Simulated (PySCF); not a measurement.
A survey of ¹⁷O NMR shifts

All values are calculated (PySCF): GFN2-xTB structure, shieldings: GIAO PBE0/pcSseg-1. Non-relativistic, one conformer, no solvent, equivalent nuclei averaged.

Shieldings were converted by a linear fit to measured shifts: ¹⁷O (scatter 10.7 ppm rms, 12.2 ppm with the 3 outliers that the fit left out vs liquid water, solution or neat liquid). A few per cent of atoms miss by over 2 rms, more outside the fitted compound classes.

Problem. Give the ¹⁷O shifts of `CC(=O)c1nn(C)nc1C`, `CCC[P@@](=O)(O)C1CC1`, `OCC1CC1`, `C=CCc1coc(F)c1O`, `COCP1CCOCC1`, `C1CCOC1`.

Solution. 
| compound | environment | δ (ppm) |
| --- | --- | --- |
| CC(=O)c1nn(C)nc1C | ketone oxygen | 549.1 |
| [CH3:1][CH2:2][CH2:3][P@@:4](=[O:5])([OH:6])[CH:7]1[CH2:8][CH2:9]1 | O5: P=O oxygen | 67.8 |
| [CH3:1][CH2:2][CH2:3][P@@:4](=[O:5])([OH:6])[CH:7]1[CH2:8][CH2:9]1 | O6: oxygen bonded to P, H | 56.4 |
| OCC1CC1 | alcohol oxygen | 3.9 |
| [CH2:1]=[CH:2][CH2:3][c:4]1[cH:5][o:6][c:7]([F:8])[c:9]1[OH:10] | O6: aromatic ring oxygen | 194.5 |
| [CH2:1]=[CH:2][CH2:3][c:4]1[cH:5][o:6][c:7]([F:8])[c:9]1[OH:10] | O10: phenol-type oxygen | 17.3 |
| [CH3:1][O:2][CH2:3][P:4]1[CH2:5][CH2:6][O:7][CH2:8][CH2:9]1 | O7: ether oxygen | 7.9 |
| [CH3:1][O:2][CH2:3][P:4]1[CH2:5][CH2:6][O:7][CH2:8][CH2:9]1 | O2: ether oxygen | -29.4 |
| C1CCOC1 | ether oxygen | -2.5 |

Problem. Order these by ¹⁷O shift, lowest first.
A. C=CCOC
B. CC(=O)c1nnc(C)n1C
C. CC(C)n1nncc1C=O

Solution. A (-15.4 ppm, ether oxygen), B (517.2 ppm, ketone oxygen), C (547.6 ppm, aldehyde oxygen).

Time and hardware: 9 timed runs behind this (PBE0/pcSseg-1 NMR shielding; inputs of 13 to 22 atoms) took 7.5 s to 2.2 min of wall time each (median 39 s), on one thread of Arm Neoverse V1 or Arm Neoverse V2 (where recorded). Some hosts were shared, so the times are rough.
